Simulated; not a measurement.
Reactions of ClH₃Si (`[SiH3]Cl`).

Calculated with an electronic-structure code (gas phase, PBE0-D4/def2-TZVP geometries, no zero-point term in ΔE). CCSD(T)/CBS is the MP2 limit (def2-TZVPP, def2-QZVPP) plus CCSD(T) − MP2 in def2-TZVPP, frozen cores. Small cases extrapolate CCSD(T) itself. Functionals use def2-TZVPP. Elements past krypton have def2 core potentials. For Ge, Sn outer-core shells are correlated without core-valence functions, which leaves a few kJ/mol of doubt a bond. Scalar relativity is left out up to krypton. Each species was taken in one conformer, which may not be the lowest.

| reaction | ωB97M-V (eV) | B2PLYP (eV) | PBE-D4 (eV) | HF/CBS(def2) (eV) | CCSD(T)/CBS(def2) (eV) |
| --- | --- | --- | --- | --- | --- |
| `[SiH3]Cl` + `OC1=CS1` → `[SiH3]OC1=CS1` + HCl | 0.04 | 0.00 | 0.08 | 0.02 | -0.01 |
| `[SiH3]Cl` + `[SH][GeH3]` → `[SiH3][GeH2][SH]` + HCl | 0.80 | 0.81 | 0.64 | 1.00 | 0.76 |
| `[SiH3]Cl` + `CBOCN` → `NCO[SiH2]Cl` + `BC` | 0.37 | 0.37 | 0.44 | 0.28 | 0.36 |
| `[SiH3]Cl` + `[CH3][SnH2][CH2]Cl` → `[CH3][SnH2][CH2][SiH3]` + Cl₂ | 1.92 | 1.96 | 1.78 | 2.15 | 1.91 |
| `[SiH3]Cl` + `[NH2][Al]([OH])[SH]` → `[NH2][Al]([OH])[SiH2]Cl` + H₂S | 1.10 | 1.09 | 0.90 | 1.21 | 1.07 |
| `[SiH3]Cl` + `OBF` → `FBO[SiH3]` + HCl | 0.11 | 0.08 | 0.19 | 0.01 | 0.08 |
| `[SiH3]Cl` + `FB1CC1Cl` → `FB1CC1[SiH3]` + Cl₂ | 1.84 | 1.88 | 1.73 | 2.05 | 1.84 |
| `[SiH3]Cl` + `F[SiH](F)[SiH3]` → `F[SiH]([SiH3])[SiH2]Cl` + H–F | 1.62 | 1.68 | 1.31 | 1.96 | 1.54 |
| `[SiH3]Cl` + `N[SiH3]` → `[SiH3]N[SiH3]` + HCl | 0.41 | 0.42 | 0.43 | 0.44 | 0.40 |
| `[SiH3]Cl` + `CN[SiH](O)O` → `O[SiH](O)[SiH2]Cl` + CH₃NH₂ | 0.98 | 0.95 | 0.72 | 1.07 | 0.94 |

Largest T1 diagnostic: 0.013, for `OC1=CS1`.

Extrapolated directly: `[SiH3]Cl` + `N[SiH3]` → `[SiH3]N[SiH3]` + HCl.

Wall-clock times of runs on species here (2 to 14 atoms): PBE-D4/def2-TZVPP single point (27 runs), 0.2 to 4.2 s each on 2 to 4 threads, plus one NVIDIA H100 GPU for one of the runs; PBE0-D4/def2-TZVP vibrational analysis (18 runs), 1.2 s to 2.8 min each on 2 to 4 threads. They ran on various AMD EPYC, Arm Neoverse and Intel Xeon processors (where recorded). Some hosts and some GPUs were shared, so the times are rough. The program was a development build.
